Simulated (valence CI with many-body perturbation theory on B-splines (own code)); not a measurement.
Level structure of Ds XXVIII

Computed by valence CI with perturbative core correlation (CI+MBPT): five valence electrons over a frozen Dirac-Fock core [Xe] 4f14 5d10, a basis of 7 s, 7 p, 7 d, 7 f, 4 g, 2 h functions for each j, with the one-electron correlation potential Σ1 (screened to all orders), the two-electron term Σ2, the three-electron term Σ3, Breit, model QED; selected single and double excitations, second order for the rest, scaled by the run's own slope (own B-spline code, finite nucleus).

No measured spectrum was set against this ion. As an estimate, large intervals hold to a few tenths of a per cent, small ones and those within an open d or f shell to about a per cent. Among the levels kept, up to 960 cm⁻¹ of a level comes from second order outside the variational space, and about a tenth of that is noise between levels of different J, which matters for small intervals. The start configuration was taken from a lighter ion of the sequence.

Levels 46 to 90 of 203, with energies above the lowest level, (5f5/2^4 6s) J=7/2. "Leading %" is the weight of the configuration and term that name the level; weights of strongly mixed levels are sums over their largest components and can fall short. In the jj column 3d3/2^4 stands for four electrons in 3d with j = 3/2. Lifetimes count E1, E2, E3, M1 and M2 decay at the calculated energies, and are blank where another channel may lead or the interval is too uncertain; long ones can be off by a factor of two.

| No. | Configuration | Term | J | E (cm⁻¹) | Leading % | Second component | Lifetime | Leading jj |
| --- | --- | --- | --- | --- | --- | --- | --- | --- |
| 46 | 5f5 | 4I° | 11/2 | 97623 | 15 | 12 % 5f5 2I° | 77.3 μs | 5f5/2^4 5f7/2 (68 %) |
| 47 | 5f3.6s2 | 2K° | 15/2 | 102800 | 24 | 22 % 5f3.6s2 2L° | 413 μs | 5f5/2^2 5f7/2 6s^2 (51 %) |
| 48 | 5f4.6s | 6D | 3/2 | 103300 | 58 | 27 % 5f4.6s 4P | 271 μs | 5f5/2^3 5f7/2 6s (88 %) |
| 49 | 5f3.6s2 | 4D° | 5/2 | 104450 | 34 | 29 % 5f3.6s2 2D° | 28.3 μs | 5f5/2^2 5f7/2 6s^2 (85 %) |
| 50 | 5f5 | 4I° | 13/2 | 104600 | 21 | 19 % 5f5 4L° | 298 μs | 5f5/2^4 5f7/2 (79 %) |
| 51 | 5f3.6s2 | 4D° | 3/2 | 105660 | 41 | 31 % 5f3.6s2 2D° | 7.43 μs | 5f5/2^2 5f7/2 6s^2 (87 %) |
| 52 | 5f5 | 6F° | 7/2 | 105870 | 26 | 15 % 5f5 4F° | 47.5 μs | 5f5/2^4 5f7/2 (55 %) |
| 53 | 5f3.6s2 | 4D° | 1/2 | 106400 | 55 | 34 % 5f3.6s2 2P° | 14.3 μs | 5f5/2^2 5f7/2 6s^2 (88 %) |
| 54 | 5f4.6s | 2G | 7/2 | 107920 | 28 | 18 % 5f4.6s 4H | 30.2 μs | 5f5/2^3 5f7/2 6s (93 %) |
| 55 | 5f3.6s2 | 2I° | 11/2 | 108180 | 30 | 29 % 5f3.6s2 2H° | 117 μs | 5f5/2^2 5f7/2 6s^2 (69 %) |
| 56 | 5f4.6s | 6I | 13/2 | 109600 | 39 | 23 % 5f4.6s 2K | 144 μs | 5f5/2^2 5f7/2^2 6s (69 %) |
| 57 | 5f5 | 6H° | 9/2 | 110370 | 17 | 13 % 5f3.6s2 2H° | 74.4 μs | 5f5/2^4 5f7/2 (42 %) |
| 58 | 5f4.6s | 6G | 9/2 | 111020 | 21 | 20 % 5f4.6s 4F | 183 μs | 5f5/2^3 5f7/2 6s (71 %) |
| 59 | 5f4.6s | 6G | 11/2 | 113870 | 18 | 15 % 5f4.6s 6I | 69.9 μs | 5f5/2^2 5f7/2^2 6s (60 %) |
| 60 | 5f4.6s | 6D | 7/2 | 114480 | 24 | 17 % 5f4.6s 4F | 83.3 μs | 5f5/2^3 5f7/2 6s (64 %) |
| 61 | 5f4.6s | 6I | 15/2 | 115550 | 48 | 24 % 5f4.6s 4L | 277 μs | 5f5/2^2 5f7/2^2 6s (73 %) |
| 62 | 5f4.6s | 6D | 5/2 | 115670 | 50 | 12 % 5f4.6s 4F | 38.1 μs | 5f5/2^3 5f7/2 6s (56 %) |
| 63 | 5f4.6s | 4I | 11/2 | 116590 | 26 | 14 % 5f4.6s 6G | 121 μs | 5f5/2^2 5f7/2^2 6s (58 %) |
| 64 | 5f4.6s | 4H | 13/2 | 117910 | 35 | 26 % 5f4.6s 6G | 89.1 μs | 5f5/2^3 5f7/2 6s (72 %) |
| 65 | 5f3.6s2 | 2H° | 9/2 | 118040 | 18 | 15 % 5f3.6s2 4G° | 74.1 μs | 5f5/2^2 5f7/2 6s^2 (47 %) |
| 66 | 5f4.6s | 6I | 17/2 | 120690 | 36 | 32 % 5f4.6s 4M | 350 μs | 5f5/2^2 5f7/2^2 6s (81 %) |
| 67 | 5f5 | 4P° | 5/2 | 120790 | 20 | 16 % 5f5 6F° | 14.8 μs | 5f5/2^4 5f7/2 (64 %) |
| 68 | 5f4.6s | 4D | 1/2 | 121250 | 35 | 32 % 5f4.6s 2P | 30.1 μs | 5f5/2^3 5f7/2 6s (79 %) |
| 69 | 5f4.6s | 4H | 9/2 | 124220 | 26 | 21 % 5f4.6s 6F | 79.5 μs | 5f5/2^2 5f7/2^2 6s (88 %) |
| 70 | 5f5 | 4G° | 11/2 | 124510 | 27 | 18 % 5f5 2H° | 64.8 μs | 5f5/2^4 5f7/2 (66 %) |
| 71 | 5f3.6s2 | 4I° | 13/2 | 125000 | 54 | 36 % 5f3.6s2 2K° | 80.3 μs | 5f5/2 5f7/2^2 6s^2 (85 %) |
| 72 | 5f4.6s | 2G | 7/2 | 125520 | 21 | 17 % 5f4.6s 6F | 41.0 μs | 5f5/2^2 5f7/2^2 6s (85 %) |
| 73 | 5f4.6s | 6F | 5/2 | 126370 | 31 | 25 % 5f4.6s 2D | 37.4 μs | 5f5/2^2 5f7/2^2 6s (85 %) |
| 74 | 5f4.6s | 6F | 3/2 | 126540 | 32 | 20 % 5f4.6s 2D | 106 μs | 5f5/2^2 5f7/2^2 6s (87 %) |
| 75 | 5f4.6s | 4K | 11/2 | 127340 | 28 | 17 % 5f4.6s 2I | 14.1 μs | 5f5/2^3 5f7/2 6s (77 %) |
| 76 | 5f4.6s | 4H | 7/2 | 128660 | 19 | 14 % 5f4.6s 6D | 24.5 μs | 5f5/2^3 5f7/2 6s (71 %) |
| 77 | 5f4.6s | 4I | 11/2 | 128690 | 34 | 12 % 5f4.6s 6F | 88.3 μs | 5f5/2^2 5f7/2^2 6s (84 %) |
| 78 | 5f4.6s | 4I | 13/2 | 129020 | 43 | 30 % 5f4.6s 4L | 131 μs | 5f5/2^2 5f7/2^2 6s (94 %) |
| 79 | 5f5 | 4P° | 3/2 | 129300 | 28 | 23 % 5f5 6P° | 14.9 μs | 5f5/2^4 5f7/2 (81 %) |
| 80 | 5f4.6s | 4F | 9/2 | 130630 | 25 | 16 % 5f4.6s 4H | 104 μs | 5f5/2^2 5f7/2^2 6s (85 %) |
| 81 | 5f4.6s | 4P | 1/2 | 131670 | 59 | 14 % 5f4.6s 6F | 16.5 μs | 5f5/2^2 5f7/2^2 6s (88 %) |
| 82 | 5f5 | 4I° | 9/2 | 131910 | 24 | 20 % 5f5 6H° | 18.1 μs | 5f5/2^3 5f7/2^2 (77 %) |
| 83 | 5f4.6s | 6S | 5/2 | 132860 | 29 | 18 % 5f4.6s 2D | 90.7 μs | 5f5/2^2 5f7/2^2 6s (75 %) |
| 84 | 5f5 | 6F° | 5/2 | 133610 | 28 | 23 % 5f5 2F° | 21.1 μs | 5f5/2^3 5f7/2^2 (87 %) |
| 85 | 5f4.6s | 4M | 15/2 | 133940 | 33 | 23 % 5f4.6s 2K | 191 μs | 5f5/2^2 5f7/2^2 6s (98 %) |
| 86 | 5f4.6s | 4I | 9/2 | 135010 | 22 | 16 % 5f4.6s 2G | 10.6 μs | 5f5/2^3 5f7/2 6s (71 %) |
| 87 | 5f4.6s | 4F | 3/2 | 135480 | 25 | 17 % 5f4.6s 4D | 3.71 μs | 5f5/2^3 5f7/2 6s (53 %) |
| 88 | 5f4.6s | 4G | 5/2 | 135910 | 20 | 12 % 5f4.6s 4D | 8.65 μs | 5f5/2^3 5f7/2 6s (51 %) |
| 89 | 5f5 | 4I° | 15/2 | 135920 | 22 | 20 % 5f5 4M° | 120 μs | 5f5/2^3 5f7/2^2 (63 %) |
| 90 | 5f4.6s | 4M | 19/2 | 136610 | 62 | 30 % 5f4.6s 4L | 416 μs | 5f5/2^2 5f7/2^2 6s (98 %) |

Where two levels of one J and parity lie close, their mixing, g and order are uncertain.

Time and hardware: the calculation behind this needed 23 min (wall time) on one thread of Intel Xeon at 2.3 GHz. The host was shared with other jobs, which can slow a run.
